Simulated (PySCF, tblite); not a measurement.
Parent: `[cH:1]1[cH:2][p-:3][cH:4][p:5]1` (charge -1), [C3H3P2]-.

Computed geometry: GFN2-xTB, gas phase. One conformer each, not checked by frequencies here.

| coordinate of the parent | value |
| --- | --- |
| C1–C2 | 1.369 Å |
| C2–P3 | 1.744 Å |
| P3–C4 | 1.727 Å |
| C4–P5 | 1.727 Å |
| C1–P5 | 1.744 Å |
| C2–C1–P5 | 117.4° |
| C1–C2–P3 | 117.4° |
| C2–P3–C4 | 93.2° |
| P3–C4–P5 | 118.8° |
| C1–P5–C4 | 93.2° |

Q: How does the shared frame change in `[CH3:1][O:2][c:3]1[cH:4][p-:5][cH:6][p:7]1` (charge -1) with C1–O2–C3–C4 179°, [C4H5OP2]-? Atoms pair as C1 = C3, C2 = C4, P3 = P5, C4 = C6, P5 = P7 (parent first).

A: 
```tsv
parent	relative	value in the relative	change
C1–C2	C3–C4	1.373 Å	+0.004
C2–P3	C4–P5	1.743 Å	-0.001
P3–C4	P5–C6	1.723 Å	-0.004
C4–P5	C6–P7	1.728 Å	+0.001
C1–P5	C3–P7	1.760 Å	+0.016
C2–C1–P5	C4–C3–P7	117.3°	-0.1
C1–C2–P3	C3–C4–P5	117.1°	-0.3
C2–P3–C4	C4–P5–C6	93.7°	+0.5
P3–C4–P5	P5–C6–P7	119.0°	+0.2
C1–P5–C4	C3–P7–C6	92.9°	-0.3
```

Of the parent's bonds, C1–P5 changes most (+0.016 Å). Bonds of the relative outside the shared frame: C1–O2 1.392, O2–C3 1.390 Å. Point group C2v → Cs.

Q: How does the shared frame change in `[CH3:1][O:2][c:3]1[p:4][cH:5][cH:6][p-:7]1` (charge -1) with C1–O2–C3–P4 180°, [C4H5OP2]-? Atoms pair as C1 = C5, C2 = C6, P3 = P7, C4 = C3, P5 = P4 (parent first).

A: 
| parent | relative | value in the relative | change |
| --- | --- | --- | --- |
| C1–C2 | C5–C6 | 1.363 Å | -0.006 |
| C2–P3 | C6–P7 | 1.748 Å | +0.004 |
| P3–C4 | P7–C3 | 1.743 Å | +0.016 |
| C4–P5 | C3–P4 | 1.741 Å | +0.014 |
| C1–P5 | C5–P4 | 1.750 Å | +0.006 |
| C2–C1–P5 | C6–C5–P4 | 118.1° | +0.7 |
| C1–C2–P3 | C5–C6–P7 | 117.8° | +0.4 |
| C2–P3–C4 | C6–P7–C3 | 92.7° | -0.5 |
| P3–C4–P5 | P7–C3–P4 | 119.0° | +0.2 |
| C1–P5–C4 | C5–P4–C3 | 92.5° | -0.7 |

Of the parent's bonds, P3–C4 changes most (+0.016 Å). Bonds of the relative outside the shared frame: C1–O2 1.391, O2–C3 1.381 Å. Point group C2v → Cs.

Q: How does the shared frame change in `[CH3:1][C:2]([CH3:3])([CH3:4])[c:5]1[p:6][cH:7][cH:8][p-:9]1` (charge -1), [C7H11P2]-? Atoms pair as C1 = C7, C2 = C8, P3 = P9, C4 = C5, P5 = P6 (parent first).

A: 
```tsv
parent	relative	value in the relative	change
C1–C2	C7–C8	1.367 Å	-0.002
C2–P3	C8–P9	1.741 Å	-0.003
P3–C4	P9–C5	1.747 Å	+0.020
C4–P5	C5–P6	1.741 Å	+0.014
C1–P5	C7–P6	1.742 Å	-0.002
C2–C1–P5	C8–C7–P6	117.3°	-0.1
C1–C2–P3	C7–C8–P9	117.5°	+0.1
C2–P3–C4	C8–P9–C5	94.1°	+0.9
P3–C4–P5	P9–C5–P6	116.8°	-2.0
C1–P5–C4	C7–P6–C5	94.3°	+1.1
```

Of the parent's bonds, P3–C4 changes most (+0.020 Å). Bonds of the relative outside the shared frame: C1–C2 1.533, C2–C3 1.528, C2–C4 1.533, C2–C5 1.514 Å. Point group C2v → Cs.

Q: How does the shared frame change in `[CH3:1][CH2:2][c:3]1[p:4][cH:5][cH:6][p-:7]1` (charge -1) with C1–C2–C3–P4 -91°, [C5H7P2]-? Atoms pair as C1 = C5, C2 = C6, P3 = P7, C4 = C3, P5 = P4 (parent first).

A: 
```csv
parent,relative,value in the relative,change
C1–C2,C5–C6,1.367 Å,-0.002
C2–P3,C6–P7,1.744 Å,0.000
P3–C4,P7–C3,1.741 Å,+0.014
C4–P5,C3–P4,1.741 Å,+0.014
C1–P5,C5–P4,1.744 Å,0.000
C2–C1–P5,C6–C5–P4,117.5°,+0.1
C1–C2–P3,C5–C6–P7,117.5°,+0.1
C2–P3–C4,C6–P7–C3,93.8°,+0.6
P3–C4–P5,P7–C3–P4,117.5°,-1.3
C1–P5–C4,C5–P4–C3,93.8°,+0.6
```

Of the parent's bonds, P3–C4 and C4–P5 change most and about equally (+0.014 Å). Bonds of the relative outside the shared frame: C1–C2 1.528, C2–C3 1.505 Å.
